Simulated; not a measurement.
Species: the thorium ion Th75+. Configuration: [Ne] 3s2 3p3. Method: Dirac Kohn-Sham, LB94 model potential, spin-unpolarised, spherical densities, finite nucleus; open shells fill j = l - 1/2 first; Fermi nuclear charge, rms radius 5.7848 fm; computed with a radial shooting solver on a logarithmic mesh with Libxc functionals.

Normalised radial functions P(r) = r R(r) (large component), r in bohr:

| r | 2s1/2 | 3d5/2 |
|---|---|---|
| 0.001308 | 1.2945 | 0.0001 |
| 0.001816 | 1.5682 | 0.0003 |
| 0.002501 | 1.8477 | 0.0009 |
| 0.003444 | 2.1062 | 0.0022 |
| 0.004781 | 2.2875 | 0.0055 |
| 0.006584 | 2.2885 | 0.0132 |
| 0.009067 | 1.9908 | 0.0313 |
| 0.01249 | 1.2632 | 0.0724 |
| 0.01733 | -0.0013 | 0.1646 |
| 0.02387 | -1.6283 | 0.3488 |
| 0.03287 | -3.2366 | 0.6910 |
| 0.04563 | -4.1821 | 1.2663 |
| 0.06284 | -3.8848 | 2.0149 |
| 0.08654 | -2.5527 | 2.7021 |
| 0.1192 | -1.0910 | 2.8737 |
| 0.1654 | -0.2541 | 2.2052 |
| 0.2278 | -0.0283 | 1.0940 |
| 0.3138 | -0.0011 | 0.2959 |
| 0.4356 | 0.0000 | 0.0324 |

2s1/2: eigenvalue -27067 eV, 1 radial node at r = 0.0173 bohr, <r> = 0.0578 bohr, 90 % of the charge inside 0.0911 bohr. 3d5/2 (empty): eigenvalue -9195.4 eV, 0 radial nodes, <r> = 0.129 bohr, 90 % of the charge inside 0.196 bohr.

Time and hardware: the run behind this took 0.06 s of wall time on one thread (processor not recorded).
